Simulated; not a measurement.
Question: Charge is removed step by step from the 6p down level of neutral radium, starting from [Hg] 6p(up 3, down 3) 7s2. Calculated with a radial shooting solver on a logarithmic mesh with Libxc functionals: scalar-relativistic Kohn-Sham, PBE, spin-polarised, spherical densities, point nucleus. At the starting occupation the eigenvalue is -16.579 eV. Estimate the energy to remove one whole electron from this level, the eigenvalue at the end, and how far E(n) bends from a straight line.

Answer: Delta-SCF 20.615 eV; final eigenvalue -24.857 eV; the deviation from the straight line is -1.036 eV at 0.5 electron removed, the largest on the grid computed. Slater's transition state (half an electron removed) gives 20.587 eV. Integrating minus the eigenvalue over the occupation (Janak's theorem) gives 20.630 eV. In this scalar-relativistic scheme the density is built from large components alone, so the theorem holds only approximately. The mean slope of the eigenvalue, de/dn, is 8.28 eV per electron.

Cost: 5 timed runs behind this took 0.33 to 0.34 s of wall time each (median 0.33 s), on one thread (processor not recorded).
